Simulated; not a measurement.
`[NH2][Al]([F])[SiH3]` + `[CH3][Al]([NH2])[OH]` → `[OH][Al]([F])[SiH3]` + `[CH3][Al]([NH2])[NH2]`  (redistribution)

Program: an electronic-structure code. Geometries: PBE0-D4/def2-TZVP. ΔE: electronic, gas phase. CCSD(T)/CBS is the MP2 limit (def2-TZVPP, def2-QZVPP) plus CCSD(T) − MP2 in def2-TZVPP, frozen cores. DFT in def2-TZVPP. Each species was taken in one conformer, which may not be the lowest.

| level | ΔE (kJ/mol) | difference from CCSD(T)/CBS |
| --- | --- | --- |
| B97M-V | 5.3 | 0.6 |
| r2SCANh-D4 | 5.7 | 1.0 |
| PBE | 5.7 | 1.0 |
| revPBE | 5.7 | 1.0 |
| BLYP | 5.2 | 0.5 |
| PBE0 | 5.4 | 0.7 |
| BHLYP | 4.7 | 0.0 |
| LC-ωPBE | 4.7 | 0.0 |
| RPA@PBE/def2-TZVPP | 5.1 | 0.4 |
| CCSD(T)/def2-SVP | 6.1 | 1.4 |
| HF/def2-TZVPP | 4.4 | -0.3 |
| CCSD/def2-TZVPP | 4.9 | 0.2 |
| HF/def2-QZVPP | 4.1 | -0.6 |
| MP2/def2-QZVPP | 4.3 | -0.4 |
| SCS-MP2/def2-QZVPP | 4.4 | -0.3 |
| HF/CBS(def2) | 4.0 | -0.7 |
| CCSD(T)/CBS | 4.7 | 0 |

Largest T1 diagnostic among the species: 0.013.

Leaving LDA and LC-ωPBE aside and taking each functional with its dispersion term where it has one, the values, not all of them listed here, spread over 1.4 kJ/mol, from CAM-B3LYP-D4 to r2SCAN-D4.

CCSD(T)/CBS has its own doubt, a few kJ/mol and more with outer-core shells, so smaller differences from it don't rank the levels.

Wall-clock times of runs on species here (8 to 11 atoms): CCSD(T)/def2-SVP single point (4 runs), 2.4 to 3.6 s each; PBE0-D4/def2-TZVP vibrational analysis (4 runs), 95 s to 2.2 min each. They ran on 2 threads of Arm Neoverse V1 or Arm Neoverse V2 (where recorded). Some hosts were shared, so the times are rough. The program was a development build.
